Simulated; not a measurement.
Results of a calculation; reference values are marked as such.
Neutral aluminium, 13 electrons, occupied as [Ne] 3s1 3p2 (not the ground configuration).

Code: a radial shooting solver on a logarithmic mesh with Libxc functionals. Model: non-relativistic Kohn-Sham, PBE, spin-polarised, spherical densities, point nucleus; open shells are filled with parallel spins first.

Energy parts (hartree):
total: -242.10404
kinetic: 241.72870
electron-nucleus: -577.74229
Hartree: 112.34010
exchange-correlation: -18.43054

Orbitals (lengths in bohr, moments of r in powers of bohr; r(max) is where P^2 peaks):
[
 {"orbital": "1s up", "occ.": "1", "eigenvalue (hartree)": "-55.45053", "<r>": "0.1205", "r(max)": "0.07869", "<r^2>": "0.01956"},
 {"orbital": "1s down", "occ.": "1", "eigenvalue (hartree)": "-55.44296", "<r>": "0.1205", "r(max)": "0.07869", "<r^2>": "0.01956"},
 {"orbital": "2s up", "occ.": "1", "eigenvalue (hartree)": "-4.00479", "<r>": "0.6278", "r(max)": "0.4980", "<r^2>": "0.4727"},
 {"orbital": "2s down", "occ.": "1", "eigenvalue (hartree)": "-3.99307", "<r>": "0.6273", "r(max)": "0.4982", "<r^2>": "0.4716"},
 {"orbital": "2p up", "occ.": "3", "eigenvalue (hartree)": "-2.60731", "<r>": "0.6039", "r(max)": "0.4290", "<r^2>": "0.4639"},
 {"orbital": "2p down", "occ.": "3", "eigenvalue (hartree)": "-2.59411", "<r>": "0.6028", "r(max)": "0.4292", "<r^2>": "0.4613"},
 {"orbital": "3s up", "occ.": "1", "eigenvalue (hartree)": "-0.33916", "<r>": "2.477", "r(max)": "2.072", "<r^2>": "7.108"},
 {"orbital": "3p up", "occ.": "2", "eigenvalue (hartree)": "-0.14371", "<r>": "3.157", "r(max)": "2.519", "<r^2>": "11.83"}
]

The highest occupied level is 3p up at -3.911 eV. Spin moment in Bohr magnetons: 3. Virial ratio -V/T = 2.00155. The spin density at the nucleus is 3.022 e/bohr^3 (1s -0.013, 2s 0.002, 3s 3.034), a Fermi contact field of 158 T. The density falls to 0.001 e/bohr^3 at r = 4.64 bohr.

Time and hardware: the calculation behind this took 0.09 s of wall time on one thread (processor not recorded).
